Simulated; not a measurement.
The cation of CH4B2O, SMILES `B1CBO1` at the neutral geometry.

```yaml
crystal:
  periodic: [false, false, false]
  atoms:
    - {symbol: B, position_ang: [-0.540952, 0.624775, -0.609893]}
    - {symbol: C, position_ang: [0.677745, 0.339026, 0.340659]}
    - {symbol: B, position_ang: [-0.121778, -1.008125, 0.212720]}
    - {symbol: O, position_ang: [-0.852872, -0.695233, -0.932415]}
    - {symbol: H, position_ang: [-1.227169, 1.550772, -0.919472]}
    - {symbol: H, position_ang: [0.897508, 0.861811, 1.266413]}
    - {symbol: H, position_ang: [1.578257, 0.258686, -0.277688]}
    - {symbol: H, position_ang: [-0.318539, -1.988810, 0.863677]}
basis:
  gaussian: {orbitals: def2-TZVPP}
total_charge: 1
magnetization: {spin_polarized: true, initial_magnetization: 1}
hamiltonian: {xc: {name: B2PLYP}}
```

```sh
$ dft run in.yaml --threads 2 --pin off --events-out ev --progress --plain --max-ram 4352MiB
```

Shortened log:

```
Functional definition: B2PLYP
1078 factors; integrals over basis functions are off by at most 1.1e-3 eV
mean field evaluation 1: about -4474.3239 eV, gradient 5.3e1 eV
mean field evaluation 2: about -4474.4614 eV, gradient 5.3e1 eV
mean field evaluation 4: about -4484.9310 eV, gradient 1.1e1 eV
mean field evaluation 8: about -4485.4346 eV, gradient 7.3e-1 eV
mean field evaluation 16: about -4485.4517 eV, gradient 2.1e-3 eV
mean field -4485.45174034 eV, -164.8373111092 hartree, gradient 6.3e-6 eV, S^2 0.761021; 0 other end points of the search recorded, 0 dependent functions left out
4 core orbitals not correlated: weight in the atoms' cores, before any rotation towards them, 1.000 or more for the frozen orbitals, at most 0.000 for the correlated occupied ones
reference -4485.45188291 eV, -164.8373163486 hartree; 10, 9 occupied and 166, 167 virtual orbitals, 1078 factors
second order -18.57605444 eV of doubles, -0.00000000 eV of singles
Total energy: -4490.46741761 eV, -165.0216338491 hartree
```

It took 6 s on 2 threads of an Arm Neoverse V1 on a shared host, with 0.41 GiB of host memory at the peak.
